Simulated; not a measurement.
Nudged elastic band run: CH4NOSi, charge +1

input.yaml

```yaml
crystal:
  periodic: [false, false, false]
  atoms:
    - { symbol: C, position_ang: [-0.449022, 1.484673, -0.51027] }
    - { symbol: O, position_ang: [0.226051, 0.210118, -0.296042] }
    - { symbol: Si, position_ang: [0.239451, -1.242352, 0.306772] }
    - { symbol: "N", position_ang: [1.022987, -2.413934, 1.027718] }
    - { symbol: H, position_ang: [-1.275314, 1.331974, -1.227847] }
    - { symbol: H, position_ang: [-0.812374, 1.869736, 0.459491] }
    - { symbol: H, position_ang: [0.322319, 2.150662, -0.939399] }
    - { symbol: H, position_ang: [0.725902, -3.390888, 1.179587] }
total_charge: 1
basis:
  gaussian: { orbitals: def2-SVP }
hamiltonian:
  xc: pbe
neb:
  order_check: false
  images: 9
  f_tol: 0.05
  max_iterations: 60
  final_atoms:
    - { symbol: C, position_ang: [-0.45258985, 1.4847418, -0.51170649] }
    - { symbol: O, position_ang: [-0.15668112, 0.06352303, -0.38084794] }
    - { symbol: Si, position_ang: [0.51552193, -1.13297458, 0.38611174] }
    - { symbol: "N", position_ang: [0.46865196, -2.6381906, 0.87397256] }
    - { symbol: H, position_ang: [-1.24172829, 1.54574192, -1.28402385] }
    - { symbol: H, position_ang: [-0.81438635, 1.87213606, 0.45762412] }
    - { symbol: H, position_ang: [0.46241667, 2.00573967, -0.84686395] }
    - { symbol: H, position_ang: [1.21879506, -3.20072831, 1.30574381] }
  initial_path:
    images:
      - { positions_ang: [[-0.449022, 1.484673, -0.51027], [0.226051, 0.210118, -0.296042], [0.239451, -1.242352, 0.306772], [1.022987, -2.413934, 1.027718], [-1.275314, 1.331974, -1.227847], [-0.812374, 1.869736, 0.459491], [0.322319, 2.150662, -0.939399], [0.725902, -3.390888, 1.179587]] }
      - { positions_ang: [[-0.45056607, 1.51231965, -0.50923632], [0.14639609, 0.21977175, -0.27518717], [0.25767923, -1.20502099, 0.3247764], [1.00063365, -2.40373818, 1.04034513], [-1.22534207, 1.19156582, -1.19347249], [-0.79929726, 1.92620051, 0.44811361], [0.34387018, 2.1370371, -0.93985238], [0.72662626, -3.37814665, 1.10452323]] }
      - { positions_ang: [[-0.45211014, 1.53996629, -0.50820263], [0.06674118, 0.2294255, -0.25433235], [0.27590746, -1.16768998, 0.3427808], [0.9782803, -2.39354236, 1.05297226], [-1.17537015, 1.05115764, -1.15909798], [-0.78622051, 1.98266501, 0.43673621], [0.36542135, 2.1234122, -0.94030576], [0.72735051, -3.3654053, 1.02945945]] }
      - { positions_ang: [[-0.45365422, 1.56761294, -0.50716895], [-0.01291373, 0.23907925, -0.23347752], [0.29413569, -1.13035897, 0.36078521], [0.95592695, -2.38334655, 1.06559939], [-1.12539822, 0.91074945, -1.12472347], [-0.77314377, 2.03912952, 0.42535882], [0.38697253, 2.1097873, -0.94075914], [0.72807477, -3.35266395, 0.95439568]] }
      - { positions_ang: [[-0.45519829, 1.59525958, -0.50613526], [-0.09256864, 0.248733, -0.2126227], [0.31236391, -1.09302796, 0.37878961], [0.9335736, -2.37315073, 1.07822652], [-1.07542629, 0.77034127, -1.09034896], [-0.76006702, 2.09559403, 0.41398142], [0.4085237, 2.09616241, -0.94121252], [0.72879903, -3.33992261, 0.8793319]] }
      - { positions_ang: [[-0.45674236, 1.62290623, -0.50510158], [-0.17222354, 0.25838675, -0.19176787], [0.33059214, -1.05569695, 0.39679401], [0.91122025, -2.36295491, 1.09085365], [-1.02545437, 0.62993309, -1.05597446], [-0.74699028, 2.15205853, 0.40260403], [0.43007488, 2.08253751, -0.94166591], [0.72952328, -3.32718126, 0.80426813]] }
      - { positions_ang: [[-0.45591186, 1.59527334, -0.50642256], [-0.16911506, 0.21941401, -0.22958389], [0.3675781, -1.07115247, 0.39465756], [0.82270659, -2.41800205, 1.04747743], [-1.06870915, 0.81309486, -1.10158433], [-0.76046949, 2.09607404, 0.41360805], [0.43654324, 2.06717794, -0.92270551], [0.82737764, -3.30189067, 0.90456326]] }
      - { positions_ang: [[-0.45508135, 1.56764046, -0.50774354], [-0.16600657, 0.18044127, -0.2673999], [0.40456406, -1.086608, 0.3925211], [0.73419293, -2.47304919, 1.00410121], [-1.11196394, 0.99625662, -1.14719421], [-0.77394871, 2.04008954, 0.42461207], [0.44301159, 2.05181837, -0.90374512], [0.92523199, -3.27660008, 1.0048584]] }
      - { positions_ang: [[-0.45425085, 1.54000757, -0.50906453], [-0.16289809, 0.14146852, -0.30521591], [0.44155001, -1.10206353, 0.39038465], [0.64567927, -2.52809632, 0.96072499], [-1.15521872, 1.17941839, -1.19280409], [-0.78742792, 1.98410505, 0.43561609], [0.44947995, 2.03645881, -0.88478473], [1.02308635, -3.25130949, 1.10515353]] }
      - { positions_ang: [[-0.45342035, 1.51237469, -0.51038551], [-0.1597896, 0.10249578, -0.34303192], [0.47853597, -1.11751905, 0.38824819], [0.55716562, -2.58314346, 0.91734877], [-1.19847351, 1.36258015, -1.23841397], [-0.80090714, 1.92812055, 0.4466201], [0.45594831, 2.02109924, -0.86582434], [1.1209407, -3.2260189, 1.20544867]] }
      - { positions_ang: [[-0.45258985, 1.4847418, -0.51170649], [-0.15668112, 0.06352303, -0.38084794], [0.51552193, -1.13297458, 0.38611174], [0.46865196, -2.6381906, 0.87397256], [-1.24172829, 1.54574192, -1.28402385], [-0.81438635, 1.87213606, 0.45762412], [0.46241667, 2.00573967, -0.84686395], [1.21879506, -3.20072831, 1.30574381]] }
```

Command:

```bash
$ dft run input.yaml --threads 1 --pin off --max-ram 2048MiB --backend cpu --events-out ev --progress --plain --runs-dir out
```

Output, in part (warnings, iteration lines, the closing report on the highest movable image, with atoms numbered from 0):

```
NEB end point (image 0): max|allowed force component| = 7.798e-3 eV/Å (the criterion of neb.relax_end_points is 1.000e-2)
NEB end point (image 10): max|allowed force component| = 6.558e-3 eV/Å (the criterion of neb.relax_end_points is 1.000e-2)
NEB iter   1: max|band force component| = 1.783e1 eV/Å  barrier→ = 3.5705 eV  barrier← = 3.5705 eV  Δτ_max = 0.2000 Å  (307 SCF iters)
NEB iter   2: max|band force component| = 4.225e0 eV/Å  barrier→ = 1.9750 eV  barrier← = 1.9750 eV  Δτ_max = 0.1989 Å  (294 SCF iters)
NEB iter   3: max|band force component| = 2.864e0 eV/Å  barrier→ = 1.3318 eV  barrier← = 1.3318 eV  Δτ_max = 0.2000 Å  (265 SCF iters)
NEB iter   4: max|band force component| = 2.330e0 eV/Å  barrier→ = 0.4558 eV  barrier← = 0.4558 eV  Δτ_max = 0.1984 Å  (280 SCF iters)
NEB iter   5: max|band force component| = 1.147e0 eV/Å  barrier→ = 0.2146 eV  barrier← = 0.2147 eV  Δτ_max = 0.1929 Å  (276 SCF iters)
NEB iter   6: max|band force component| = 1.820e0 eV/Å  barrier→ = 0.1521 eV  barrier← = 0.1521 eV  Δτ_max = 0.0985 Å  (274 SCF iters)
NEB iter   7: max|band force component| = 7.063e-1 eV/Å  barrier→ = 0.1027 eV  barrier← = 0.1028 eV  Δτ_max = 0.1962 Å  (263 SCF iters)
NEB iter   8: max|band force component| = 9.760e-1 eV/Å  barrier→ = 0.0795 eV  barrier← = 0.0795 eV  Δτ_max = 0.0981 Å  (280 SCF iters)
NEB iter   9: max|band force component| = 4.408e-1 eV/Å  barrier→ = 0.0558 eV  barrier← = 0.0559 eV  CI = image 6  Δτ_max = 0.1630 Å  (260 SCF iters)
NEB iter  10: max|band force component| = 4.812e-1 eV/Å  barrier→ = 0.0483 eV  barrier← = 0.0483 eV  CI = image 7  Δτ_max = 0.0827 Å  (267 SCF iters)
NEB iter  11: max|band force component| = 4.487e-1 eV/Å  barrier→ = 0.0455 eV  barrier← = 0.0456 eV  CI = image 6  Δτ_max = 0.0840 Å  (263 SCF iters)
NEB iter  12: max|band force component| = 2.344e-1 eV/Å  barrier→ = 0.0348 eV  barrier← = 0.0348 eV  CI = image 6  Δτ_max = 0.0824 Å  (265 SCF iters)
NEB iter  13: max|band force component| = 1.885e-1 eV/Å  barrier→ = 0.0315 eV  barrier← = 0.0315 eV  CI = image 6  Δτ_max = 0.0829 Å  (270 SCF iters)
NEB iter  14: max|band force component| = 2.210e-1 eV/Å  barrier→ = 0.0302 eV  barrier← = 0.0302 eV  CI = image 6  Δτ_max = 0.0423 Å  (264 SCF iters)
NEB iter  15: max|band force component| = 1.287e-1 eV/Å  barrier→ = 0.0296 eV  barrier← = 0.0297 eV  CI = image 6  Δτ_max = 0.0415 Å  (268 SCF iters)
NEB iter  16: max|band force component| = 1.425e-1 eV/Å  barrier→ = 0.0292 eV  barrier← = 0.0292 eV  CI = image 6  Δτ_max = 0.0417 Å  (268 SCF iters)
NEB iter  17: max|band force component| = 1.191e-1 eV/Å  barrier→ = 0.0285 eV  barrier← = 0.0286 eV  CI = image 6  Δτ_max = 0.0418 Å  (267 SCF iters)
NEB iter  18: max|band force component| = 1.547e-1 eV/Å  barrier→ = 0.0274 eV  barrier← = 0.0274 eV  CI = image 6  Δτ_max = 0.0208 Å  (261 SCF iters)
NEB iter  19: max|band force component| = 7.523e-2 eV/Å  barrier→ = 0.0264 eV  barrier← = 0.0264 eV  CI = image 6  Δτ_max = 0.0413 Å  (270 SCF iters)
NEB iter  20: max|band force component| = 7.410e-2 eV/Å  barrier→ = 0.0250 eV  barrier← = 0.0251 eV  CI = image 6  Δτ_max = 0.0413 Å  (264 SCF iters)
NEB iter  21: max|band force component| = 6.537e-2 eV/Å  barrier→ = 0.0233 eV  barrier← = 0.0234 eV  CI = image 6  Δτ_max = 0.0414 Å  (269 SCF iters)
NEB iter  22: max|band force component| = 6.854e-2 eV/Å  barrier→ = 0.0213 eV  barrier← = 0.0213 eV  CI = image 6  Δτ_max = 0.0207 Å  (268 SCF iters)
NEB iter  23: max|band force component| = 7.320e-2 eV/Å  barrier→ = 0.0198 eV  barrier← = 0.0199 eV  CI = image 6  Δτ_max = 0.0208 Å  (256 SCF iters)
NEB iter  24: max|band force component| = 8.495e-2 eV/Å  barrier→ = 0.0183 eV  barrier← = 0.0183 eV  CI = image 6  Δτ_max = 0.0104 Å  (269 SCF iters)
NEB iter  25: max|band force component| = 7.863e-2 eV/Å  barrier→ = 0.0174 eV  barrier← = 0.0175 eV  CI = image 6  Δτ_max = 0.0104 Å  (268 SCF iters)
NEB iter  26: max|band force component| = 7.988e-2 eV/Å  barrier→ = 0.0166 eV  barrier← = 0.0166 eV  CI = image 6  Δτ_max = 0.0104 Å  (259 SCF iters)
NEB iter  27: max|band force component| = 8.039e-2 eV/Å  barrier→ = 0.0158 eV  barrier← = 0.0158 eV  CI = image 6  Δτ_max = 0.0208 Å  (274 SCF iters)
NEB iter  28: max|band force component| = 8.055e-2 eV/Å  barrier→ = 0.0141 eV  barrier← = 0.0142 eV  CI = image 6  Δτ_max = 0.0418 Å  (269 SCF iters)
NEB iter  29: max|band force component| = 7.842e-2 eV/Å  barrier→ = 0.0110 eV  barrier← = 0.0110 eV  CI = image 6  Δτ_max = 0.0416 Å  (270 SCF iters)
NEB iter  30: max|band force component| = 2.127e-1 eV/Å  barrier→ = 0.0078 eV  barrier← = 0.0078 eV  CI = image 6  Δτ_max = 0.0208 Å  (270 SCF iters)
NEB iter  31: max|band force component| = 1.561e-1 eV/Å  barrier→ = 0.0065 eV  barrier← = 0.0065 eV  CI = image 6  Δτ_max = 0.0208 Å  (264 SCF iters)
NEB iter  32: max|band force component| = 2.132e-1 eV/Å  barrier→ = 0.0056 eV  barrier← = 0.0057 eV  CI = image 8  Δτ_max = 0.0208 Å  (265 SCF iters)
NEB iter  33: max|band force component| = 1.617e-1 eV/Å  barrier→ = 0.0054 eV  barrier← = 0.0054 eV  CI = image 8  Δτ_max = 0.0417 Å  (266 SCF iters)
NEB iter  34: max|band force component| = 1.373e-1 eV/Å  barrier→ = 0.0054 eV  barrier← = 0.0054 eV  CI = image 8  Δτ_max = 0.0409 Å  (269 SCF iters)
NEB iter  35: max|band force component| = 4.937e-2 eV/Å  barrier→ = 0.0054 eV  barrier← = 0.0054 eV  CI = image 8  Δτ_max = 0.0000 Å  (535 SCF iters)
Total energy: -12492.18658812 eV, -459.0793896052 hartree
Atom 0 at    -0.455220     1.487468    -0.513109 Å, force     0.006241    -0.000559     0.006869 eV/Å
Atom 1 at    -0.369376     0.082032    -0.136344 Å, force     0.001987    -0.003523    -0.009274 eV/Å
Atom 2 at     0.435378    -1.204742     0.261807 Å, force    -0.009695     0.003171     0.002529 eV/Å
Atom 3 at     0.588086    -2.510010     1.144336 Å, force     0.003074    -0.002404     0.003021 eV/Å
Atom 4 at    -1.189760     1.544179    -1.336286 Å, force    -0.000265    -0.001635     0.000381 eV/Å
Atom 5 at    -0.808733     2.036297     0.379198 Å, force    -0.000100     0.001549    -0.000929 eV/Å
Atom 6 at     0.536908     1.848935    -0.838249 Å, force    -0.002539     0.003680    -0.001521 eV/Å
Atom 7 at     1.262716    -3.284170     1.038656 Å, force     0.001298    -0.000280    -0.001076 eV/Å
Dipole moment:     0.324652     0.134127    -0.267108 e Å
```

It converged. The top lies less than 8 meV above the higher end, about what the thresholds resolve: that end is a shoulder or a very shallow well. A vibrational analysis at the climbing image gives one clearly imaginary mode, 61i cm⁻¹: a first-order saddle point. Limits of this set-up: the dipole of an ion depends on the origin.

Final band:

| image | path coordinate (Å) | energy (kcal/mol) |
| --- | --- | --- |
| 0 | 0.00 | 0.0 |
| 1 | 0.27 | 0.1 |
| 2 | 0.54 | 0.1 |
| 3 | 0.80 | 0.1 |
| 4 | 1.07 | 0.0 |
| 5 | 1.34 | 0.0 |
| 6 | 1.61 | 0.0 |
| 7 | 1.88 | 0.1 |
| 8 | 2.14 | 0.1 |
| 9 | 2.46 | 0.1 |
| 10 | 2.77 | 0.0 |

Time of the run: 6.3 min on 1 thread of AMD EPYC 9R14 (Zen 4), with other jobs on the host, peak memory 0.25 GiB.
